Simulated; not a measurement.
Species: carbon diselenide, CSe₂, charge 0, multiplicity 1. SMILES: C(=[Se])=[Se]

Atoms: Se1, C2, Se3. Bonds: Se1-C2, C2-Se3.

Optimised bond lengths (Å) and angles (degrees) at several levels: PBE/def2-TZVP with the program; r2SCAN/def2-TZVP with the program; MP2/def2-TZVP with the program.

```tsv
coordinate	PBE/def2-TZVP	r2SCAN/def2-TZVP	MP2/def2-TZVP
Se1-C2	1.705	1.693	1.702
C2-Se3	1.705	1.693	1.702
Se1-C2-Se3	180.0	180.0	180.0
```
